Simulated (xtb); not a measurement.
xtb input (GFN2-xTB):

```bash
xtb mol.xyz --gfn 2 --sp --chrg -1 --uhf 1
```
mol.xyz:
```
3

Cd     0.29017189     0.00121112    -0.04132036
F     -0.94757699     1.37515812    -1.06981703
F     -0.60000641    -1.38161743     1.29019226
```

Output:

```
           -------------------------------------------------
          |                Calculation Setup                |
           -------------------------------------------------

           -------------------------------------------------
          |                 G F N 2 - x T B                 |
           -------------------------------------------------

        Reference                      10.1021/acs.jctc.8b01176
      * Hamiltonian:
        H0-scaling (s, p, d)           1.850000    2.230000    2.230000
        zeta-weighting                 0.500000
      * Dispersion:
        s8                             2.700000
        a1                             0.520000
        a2                             5.000000
        s9                             5.000000
      * Repulsion:
        kExp                           1.500000    1.000000
        rExp                           1.000000
      * Coulomb:
        alpha                          2.000000
        third order                    shell-resolved
        anisotropic                    true
        a3                             3.000000
        a5                             4.000000
        cn-shift                       1.200000
        cn-exp                         4.000000
        max-rad                        5.000000

          ...................................................
          :                      SETUP                      :
          :.................................................:
          :  # basis functions                  12          :
          :  # atomic orbitals                  12          :
          :  # shells                            6          :
          :  # electrons                        17          :
          :  max. iterations                   250          :
          :  Hamiltonian                  GFN2-xTB          :
          :  restarted?                      false          :
          :  GBSA solvation                  false          :
          :  PC potential                    false          :
          :  electronic temp.          300.0000000     K    :
          :  accuracy                    1.0000000          :
          :  -> integral cutoff          0.2500000E+02      :
          :  -> integral neglect         0.1000000E-07      :
          :  -> SCF convergence          0.1000000E-05 Eh   :
          :  -> wf. convergence          0.1000000E-03 e    :
          :  Broyden damping             0.4000000          :
          :  net charge                         -1          :
          :  unpaired electrons                  1          :
          ...................................................

 iter      E             dE          RMSdq      gap      omega  full diag
   1    -10.3167117 -0.103167E+02  0.151E+01    5.00       0.0  T
   2    -10.3228174 -0.610569E-02  0.897E+00    5.51       1.0  T
   3    -10.3226118  0.205528E-03  0.118E+00    6.28       1.0  T
   4    -10.3225821  0.297537E-04  0.689E-01    6.12       1.0  T
   5    -10.3235223 -0.940235E-03  0.461E-01    6.15       1.0  T
   6    -10.3241918 -0.669472E-03  0.878E-02    6.18       1.0  T
   7    -10.3242175 -0.257478E-04  0.122E-02    6.19       4.7  T
   8    -10.3242177 -0.122982E-06  0.175E-03    6.19      33.0  T
   9    -10.3242177 -0.902544E-08  0.135E-04    6.19     426.2  T
  10    -10.3242177 -0.454037E-11  0.113E-05    6.19    5102.0  T

   *** convergence criteria satisfied after 10 iterations ***

         #    Occupation            Energy/Eh            Energy/eV
      -------------------------------------------------------------
         1        2.0000           -0.4989533             -13.5772
       ...           ...                  ...                  ...
         3        2.0000           -0.2273749              -6.1872
         4        2.0000           -0.2024534              -5.5090
         5        2.0000           -0.1994680              -5.4278
         6        2.0000           -0.1972137              -5.3665
         7        2.0000           -0.1957120              -5.3256
         8        2.0000           -0.1940588              -5.2806
         9        1.0000           -0.0765286              -2.0824 (HOMO)
        10                          0.1508243               4.1041 (LUMO)
        11                          0.3091442               8.4122
        12                          0.5116996              13.9241
      -------------------------------------------------------------
                  HL-Gap            0.2273529 Eh            6.1866 eV
             Fermi-level           -0.0490729 Eh           -1.3353 eV

 SCC (total)                   0 d,  0 h,  0 min,  0.001 sec
 SCC setup                      ...        0 min,  0.000 sec (  5.386%)
 Dispersion                     ...        0 min,  0.000 sec (  1.378%)
 classical contributions        ...        0 min,  0.000 sec (  0.824%)
 integral evaluation            ...        0 min,  0.000 sec ( 13.312%)
 iterations                     ...        0 min,  0.001 sec ( 56.398%)
 molecular gradient             ...        0 min,  0.000 sec ( 17.421%)
 printout                       ...        0 min,  0.000 sec (  4.679%)

         :::::::::::::::::::::::::::::::::::::::::::::::::::::
         ::                     SUMMARY                     ::
         :::::::::::::::::::::::::::::::::::::::::::::::::::::
         :: total energy             -10.323673616730 Eh    ::
         :: gradient norm              0.044235911743 Eh/a0 ::
         :: HOMO-LUMO gap              6.186586549666 eV    ::
         ::.................................................::
         :: SCC energy               -10.324217667874 Eh    ::
         :: -> isotropic ES            0.237437430158 Eh    ::
         :: -> anisotropic ES          0.003089310562 Eh    ::
         :: -> anisotropic XC          0.000282335021 Eh    ::
         :: -> dispersion             -0.000962769700 Eh    ::
         :: repulsion energy           0.000544051144 Eh    ::
         :: add. restraining           0.000000000000 Eh    ::
         :: total charge              -1.000000000000 e     ::
         :::::::::::::::::::::::::::::::::::::::::::::::::::::

           -------------------------------------------------
          |                Property Printout                |
           -------------------------------------------------

    * Orbital Energies and Occupations

         #    Occupation            Energy/Eh            Energy/eV
      -------------------------------------------------------------
         1        2.0000           -0.4989533             -13.5772
         2        2.0000           -0.4874629             -13.2645
         3        2.0000           -0.2273749              -6.1872
         4        2.0000           -0.2024534              -5.5090
         5        2.0000           -0.1994680              -5.4278
         6        2.0000           -0.1972137              -5.3665
         7        2.0000           -0.1957120              -5.3256
         8        2.0000           -0.1940588              -5.2806
         9        1.0000           -0.0765286              -2.0824 (HOMO)
        10                          0.1508243               4.1041 (LUMO)
        11                          0.3091442               8.4122
        12                          0.5116996              13.9241
      -------------------------------------------------------------
                  HL-Gap            0.2273529 Eh            6.1866 eV
             Fermi-level           -0.0490729 Eh           -1.3353 eV

     #   Z          covCN         q      C6AA      α(0)
     1  48 Cd       1.289     0.213   197.821    26.999
     2   9 F        0.645    -0.607    16.453     4.787
     3   9 F        0.645    -0.607    16.453     4.787
Note: The following floating-point exceptions are signalling: IEEE_DENORMAL
normal termination of xtb

 Mol. C6AA /au·bohr⁶  :        474.482065
 Mol. C8AA /au·bohr⁸  :      28057.220752
 Mol. α(0) /au        :         36.572875

Wiberg/Mayer (AO) data.
largest (>0.10) Wiberg bond orders for each atom

 ---------------------------------------------------------------------------
     #   Z sym  total        # sym  WBO       # sym  WBO       # sym  WBO
 ---------------------------------------------------------------------------
     1  48 Cd   1.281 --     3 F    0.641     2 F    0.641
     2   9 F    0.694 --     1 Cd   0.641
     3   9 F    0.694 --     1 Cd   0.641
 ---------------------------------------------------------------------------

Topologies differ in total number of bonds
Writing topology from bond orders to xtbtopo.mol

molecular dipole:
                 x           y           z       tot (Debye)
 q only:        1.891       0.008      -0.269
   full:        1.709       0.007      -0.243       4.388
molecular quadrupole (traceless):
                xx          xy          yy          xz          yz          zz
 q only:        4.497       1.541      -3.859      -0.792      10.572      -0.638
  q+dip:        4.452       1.630      -3.927      -0.772      11.197      -0.525
   full:        4.100       1.926      -4.050      -0.661      13.285      -0.050

           -------------------------------------------------
          | TOTAL ENERGY              -10.323673616730 Eh   |
          | GRADIENT NORM               0.044235911743 Eh/α |
          | HOMO-LUMO GAP               6.186586549666 eV   |
           -------------------------------------------------

------------------------------------------------------------------------
------------------------------------------------------------------------
 total:
 SCF:
```
